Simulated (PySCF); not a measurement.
# Unknowns

[PySCF 2.14.0 with density-fitted response routines: structure optimised with GFN2-xTB; shieldings: GIAO PBE0/pcSseg-1; no relativistic terms; in vacuum; averaged over atoms made equivalent by symmetry, fast rotation or ring inversion; single conformer]

Shifts are taken against calculated references (same method and geometry level): 1H and 13C vs TMS. Splittings of carbon signals by F and P are missing where no couplings were computed. Where no couplings were computed, multiplicities follow the n + 1 count of equivalent neighbours, and m marks all less simple cases (inequivalent or close neighbours, rings, F or P nearby). Shifts are as computed. Against solution values, carbons near 30 ppm lie about +3 ppm off and those near 130 ppm about +5 ppm. Of 1211 compounds with measured shifts, 218 miss one by over three times the rms of a fit or turn the order of signals round; such compounds aren't used in these exercises.

**Question.** C4H11F3OSi2. 1H NMR (400 MHz, computed): δ 4.95 (m, 1H), 4.00 (d, 3H), 3.96 (s, 3H), 1.34 (d, 3H), 0.23 (m, 1H). 13C{1H} NMR (computed): δ 138.0 (C), 55.0 (CH3), 12.9 (CH3), 2.7 (CH). Give a structure.

**Answer.** SMILES CO[Si@@H]([C@@H](C)[SiH3])C(F)(F)F. The formula gives 0 degrees of unsaturation. 4 carbon signals for 4 carbons: no two carbons are equivalent. Carbon types of the structure: 1 × C, 1 × CH, 2 × CH3, leaving 4 H on heteroatoms. δC 138.0: CF3 carbon; 3 electronegative neighbours deshield it. δC 55.0: methyl carbon bonded to O; deshielded by the electronegative neighbour. δC 12.9: methyl carbon; saturated and bonded to C and H only. δH 0.23: hydrogen on an sp3 CH bonded to 2 Si; an electropositive neighbour shields it, as in TMS itself.

The data come from this structure; uniqueness wasn't tested.

**Question.** C2H2F6P4. 1H NMR (600 MHz, computed): δ 5.63 (m, 2H). 13C{1H} NMR (computed): δ 143.7 (C). Give a structure.

**Answer.** `FC(F)(F)P1PP(C(F)(F)F)P1`. 1 carbon signal for 2 carbons: some carbons are equivalent by symmetry or fast rotation. Carbon types of the structure: 2 × C, leaving 2 H on heteroatoms. δC 143.7: CF3 carbon; 3 electronegative neighbours deshield it. δH 5.63: hydrogen on a phosphorus bonded to 2 P, in a 4-membered ring.

This is the structure that produced the data.

Cost: of two timed runs behind this (PBE0/pcSseg-1 NMR shielding; inputs of 14 to 21 atoms), the shorter took 43 s of wall time and the longer 2.5 min, on one thread of AMD EPYC 7571 (where recorded). Some hosts were shared with other jobs.
